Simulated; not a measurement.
Values are calculated unless marked as measured or tabulated.
Ac II, 88 electrons, occupied as [Rn] 7s2 (the NIST ground configuration). Code: a radial shooting solver on a logarithmic mesh with Libxc functionals. Model: scalar-relativistic Kohn-Sham, PBE, spin-unpolarised, spherical densities, point nucleus.

Normalised radial functions P(r) = r R(r), r in bohr:

r,5s,7s
0.001078,0.1377,0.0231
0.001771,0.1855,0.0311
0.002885,0.2355,0.0395
0.0047,0.2710,0.0455
0.007656,0.2543,0.0426
0.01247,0.1293,0.0216
0.02032,-0.1317,-0.0222
0.0331,-0.3923,-0.0658
0.05392,-0.2571,-0.0426
0.08784,0.3945,0.0669
0.1431,0.4068,0.0650
0.235,-0.7242,-0.1232
0.3828,-0.1136,0.0110
0.6236,1.4090,0.1833
1.016,0.7841,-0.2129
1.655,0.0825,-0.1596
2.696,0.0011,0.4641
4.392,0.0000,0.5251
7.154,0.0000,0.1443
11.65,0.0000,0.0073

5s: eigenvalue -269.94 eV, 4 radial nodes at r = 0.0163, 0.0668, 0.173, 0.394 bohr, <r> = 0.714 bohr, 90 % of the charge inside 1.01 bohr. 7s: eigenvalue -9.270 eV, 6 radial nodes at r = 0.0163, 0.0665, 0.171, 0.377, 0.811, 1.88 bohr, <r> = 3.93 bohr, 90 % of the charge inside 5.61 bohr.

The calculation behind this took 0.21 s of wall time on one thread (processor not recorded).
